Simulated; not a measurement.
All-electron atom: the chlorine ion Cl+ in [Ne] 3s2 3p4. Method: scalar-relativistic Kohn-Sham, SCAN, spin-polarised, spherical densities, finite nucleus; open shells are filled with parallel spins first; meta-GGA in the generalised Kohn-Sham scheme; Fermi nuclear charge, rms radius 3.3654 fm; computed with a radial shooting solver on a logarithmic mesh with Libxc functionals.

Radial electron density D(r) = 4 pi r^2 rho(r):

r (bohr)  D(r) (e/bohr)  spin D(r)
0.006908          1.585   0.000119
0.008781          2.395   0.000190
0.01116           3.556   0.000307
0.01419           5.167   0.000508
0.01804           7.303   0.000874
0.02312           10.06    0.00161
0.02939           13.12    0.00304
0.03736           16.17    0.00600
0.0475            18.60     0.0121
0.06038           19.67     0.0242
0.07737           18.85     0.0480
0.09836           16.52     0.0881
0.125             14.07      0.150
0.159             13.34      0.229
0.2021            15.17      0.300
0.259             18.29      0.318
0.3292            19.34      0.237
0.4185            16.38     0.0818
0.532             10.58    -0.0144
0.6763            5.519      0.139
0.8597            3.618      0.599
1.102             4.068       1.18
1.401             4.302       1.40
1.78              3.255       1.12
2.263             1.688      0.600
2.877            0.5807      0.207
3.687            0.1179     0.0398
4.687           0.01443    0.00413
5.959         0.0009194   0.000179

D(r) has 3 maxima, at r = 0.0618, 0.314, 1.30 bohr, and minima at 0.152, 0.895 bohr, inside which lie 2.18, 10.36 electrons.

Run time: the run behind this took 0.27 s of wall time on one thread (processor not recorded).
